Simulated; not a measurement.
The gradient vanishes at this geometry of C2H3B (drawn as B1C=C1).

```xyz
6

B      0.9148     0.0000     0.0000
C     -0.3966     0.6779     0.0000
C     -0.3966    -0.6779     0.0000
H      2.1026     0.0000     0.0000
H     -1.1120     1.4994     0.0000
H     -1.1120    -1.4994     0.0000
```
Charge 0, spin multiplicity 1.

### Question
A frequency calculation with PBE-D3(BJ)/def2-TZVP, restricted follows. What does it show?

### Answer
Minimum. Vibrational wavenumbers (cm⁻¹): 644, 770, 849, 868, 894, 988 (the lowest ones). The finite-difference Hessian keeps the D3 coordination weights fixed.
